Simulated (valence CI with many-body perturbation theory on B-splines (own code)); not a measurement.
Values are calculated unless marked as measured or tabulated.
## A CI+MBPT run for Cn²⁹⁺

Level of theory: relativistic CI+MBPT: five valence electrons over a frozen Dirac-Fock core [Xe] 4f14 5d10, a basis of 7 s, 7 p, 7 d, 7 f, 4 g, 2 h functions for each j, with the one-electron correlation potential Σ1 (screened to all orders), the two-electron term Σ2, the three-electron term Σ3, Breit, model QED; selected single and double excitations, second order for the rest, scaled by the run's own slope (own B-spline code, finite nucleus).

Command, and the settings that its task file holds:

```sh
python run_cv.py task.json out
```

```
atom Cn  Z=112  mass_number=285  rms_radius_fm=6.0716
core [Xe] 4f14 5d10
valence 5f3 6s2
avg = 1
basis = M
beyond = 1
breit = 1
cap = 32000
capref = 2200
cscale = 1
de = 0.0
dress = 0
eps = 2e-08
extrap = 1
h = 0.27
hh = 1
l2 = 3
lcore = 6
maxit = 60
n2 = 5
natural = 1
nlev = 190
nno = [4, 4, 4, 5, 3, 2]
nroot = 40
nsp = [3, 3, 3, 2, 1, 0]
pt2 = 1
qed = 1
rpa = 1
s1 = 1
s2 = 1
s3 = 1
screen = 1
tol = 2e-05
whole = 1
```

Q: Roughly how long does this run take on one core of Intel(R) Xeon(R) Processor @ 2.30GHz, and how much memory?

A: 22 min on 1 thread of Intel(R) Xeon(R) Processor @ 2.30GHz, on a shared host, peak memory 1.3 GiB.

Log. The first blocks belong to the next ion, which gives the ionisation energy. Fields: 2J, parity (1 odd), roots, reference size, generating configurations, candidates as configurations/state functions, variational space P, stored matrix elements, Davidson steps; e2 is the range of second-order energies in hartree. The first line gives the box (bohr), its intervals, the orbitals and the steps of their self-consistent field. Window is the range of levels sought, series limit the energy at which the first omitted orbital would enter, core excitation an estimate of the first excitation out of the core, left out the lowest levels not solved, and shifts from estimates the range by which levels moved from their first estimate, all in cm⁻¹.

```
rmax 6.3 intervals 59 orbitals 61 references ['5f3 6s2', '5f4 6s', '5f5', '5f2 6s2 6p', '5f3 6s 6p'] scf 5 t 1.2
2J=8 par=0 roots 2 ref 62 generators 5 cand 4279/39650 P 362/3198 nnz 3.1e+06 it 5
2J=8 par=0 roots 2 ref 62 generators 12 cand 12271/168001 P 1304/13625 nnz 4.1e+07 it 7
   second order: generators 17 cand 14173/189678 e2 -0.00013 -0.00005
2J=4 par=0 roots 2 ref 55 generators 6 cand 5204/37416 P 417/3199 nnz 3e+06 it 6
2J=4 par=0 roots 2 ref 55 generators 13 cand 12271/130329 P 1420/12585 nnz 3.4e+07 it 6
   second order: generators 19 cand 14928/163698 e2 -0.00010 -0.00005
2J=10 par=0 roots 2 ref 49 generators 3 cand 2783/31299 P 291/3197 nnz 3e+06 it 5
2J=10 par=0 roots 2 ref 49 generators 9 cand 12771/165470 P 1267/15430 nnz 6e+07 it 10
   second order: generators 12 cand 14766/207386 e2 -0.00011 -0.00006
reference levels 1534, estimated 376, window 207235 1/cm; series limit 3259041, core excitation 1605344
2J=5 par=1 roots 16 ref 121 generators 15 cand 13961/288853 P 384/6375 nnz 8.5e+06 it 11
2J=5 par=1 roots 16 ref 121 generators 36 cand 47743/1662283 P 1522/27912 nnz 1.2e+08 it 10
   second order: generators 58 cand 63865/2301399 e2 -0.00308 -0.00069
2J=7 par=0 roots 18 ref 113 generators 7 cand 10503/256405 P 264/6393 nnz 8.6e+06 it 9
2J=7 par=0 roots 18 ref 113 generators 23 cand 33327/1579353 P 1092/27889 nnz 1.1e+08 it 10
   second order: generators 43 cand 53265/2570219 e2 -0.00401 -0.00185
2J=9 par=0 roots 17 ref 107 generators 6 cand 9638/239345 P 266/6378 nnz 8.5e+06 it 9
2J=9 par=0 roots 17 ref 107 generators 22 cand 33301/1652619 P 1097/28031 nnz 1.2e+08 it 9
   second order: generators 40 cand 51660/2586247 e2 -0.00365 -0.00181
2J=3 par=0 roots 12 ref 82 generators 6 cand 7863/129489 P 432/6394 nnz 7.1e+06 it 11
2J=3 par=0 roots 12 ref 82 generators 24 cand 35250/1001394 P 1838/31137 nnz 1.3e+08 it 9
   second order: generators 45 cand 52394/1607717 e2 -0.00174 -0.00068
2J=5 par=0 roots 16 ref 106 generators 8 cand 10487/227604 P 307/6396 nnz 8.1e+06 it 14
2J=5 par=0 roots 16 ref 106 generators 23 cand 33284/1357958 P 1295/28894 nnz 1.2e+08 it 10
   second order: generators 44 cand 53113/2203399 e2 -0.00283 -0.00131
2J=7 par=1 roots 16 ref 132 generators 11 cand 12248/244861 P 291/6397 nnz 9.4e+06 it 9
2J=7 par=1 roots 16 ref 132 generators 29 cand 47146/1898944 P 1141/26345 nnz 1.2e+08 it 11
   second order: generators 51 cand 66303/2806209 e2 -0.00540 -0.00133
2J=3 par=1 roots 12 ref 94 generators 14 cand 13510/171804 P 490/6394 nnz 7.9e+06 it 11
...
2J=19 par=0 roots 3 ref 10 generators 13 cand 26788/703598 P 2320/30481 nnz 1.3e+08 it 6
   second order: generators 27 cand 43172/1150625 e2 -0.00029 -0.00023
2J=21 par=0 roots 2 ref 3 generators 2 cand 3434/31307 P 899/6383 nnz 7e+06 it 4
2J=21 par=0 roots 2 ref 3 generators 9 cand 21552/460176 P 2711/24395 nnz 8.7e+07 it 5
   second order: generators 24 cand 37507/788818 e2 -0.00014 -0.00013
2J=23 par=1 roots 1 ref 3 generators 1 cand 1750/12183 P 731/6398 nnz 1.2e+07 it 4
2J=23 par=1 roots 1 ref 3 generators 3 cand 8840/207610 P 1224/10195 nnz 2.6e+07 it 5
   second order: generators 8 cand 18201/396118 e2 -0.00008 -0.00008
left out: unestimated 298400, estimated 222224, shifts from estimates -145 to 260
operators 6.4
```

The Davidson iterations converged.

No measured spectrum was set against this ion. As an estimate, large intervals hold to a few tenths of a per cent, small ones and those within an open d or f shell to about a per cent. Among the levels kept, up to 890 cm⁻¹ of a level comes from second order outside the variational space, and about a tenth of that is noise between levels of different J, which matters for small intervals. The start configuration was taken from a lighter ion of the sequence.

- Valence energy: -160.7578 hartree
- Ionisation energy: 796.92 eV
- Reference configurations for the orbitals: 5f3 6s2, 5f4 6s, 5f5, 5f2 6s2 6p, 5f3 6s 6p
- Radial orbitals: 61
- Box radius: 6.282 bohr
- Largest variational space: 31999
- Lowest levels: (5f5/2^5) J=5/2 0.0, (5f5/2^4 6s) J=7/2 12927, (5f5/2^4 6s) J=9/2 26530, (5f5/2^4 6s) J=3/2 38054, (5f5/2^4 6s) J=5/2 42889, (5f5/2^4 5f7/2) J=7/2 [a] 50509, (5f5/2^4 5f7/2) J=5/2 [a] 55765, (5f5/2^4 5f7/2) J=3/2 [a] 58891, (5f5/2^4 5f7/2) J=1/2 65418, (5f5/2^3 6s^2) J=9/2 66930, (5f5/2^3 5f7/2 6s) J=11/2 [a] 71183, (5f5/2^4 5f7/2) J=9/2 [a] 71585, (5f5/2^4 5f7/2) J=15/2 72211, (5f5/2^3 5f7/2 6s) J=9/2 [a] 73061 cm⁻¹

Levels are named by their leading jj configuration (3d3/2^4 stands for four electrons in 3d with j = 3/2), which in mixed levels can hold well under half, so a name can repeat and another be missing. Letters in brackets count levels of one name in rising energy.
